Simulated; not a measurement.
Results of a calculation; reference values are marked as such.
Cl12+, 5 electrons, occupied as [He] 2s2 3s1 (not the ground configuration).

Code: a radial shooting solver on a logarithmic mesh with Libxc functionals. Model: Dirac Kohn-Sham, Wu-Cohen GGA, spin-unpolarised, spherical densities, point nucleus.

Energy parts (hartree):
total: -346.92901
kinetic: 349.53369
electron-nucleus: -727.06355
Hartree: 44.36615
exchange-correlation: -13.76530

Orbitals (lengths in bohr, moments of r in powers of bohr; r(max) is where P^2 peaks):
orbital  occ.  eigenvalue (hartree)   r(max)  <1/r>
1s1/2       2             -122.8195  0.05938  16.75
2s1/2       2             -25.37349   0.3319  3.845
3s1/2       1             -10.14377   0.8840  1.585

The highest occupied level is 3s1/2 at -276.03 eV. The density falls to 0.001 e/bohr^3 at r = 1.83 bohr.

Run time: the run behind this took 0.03 s of wall time on one thread (processor not recorded).
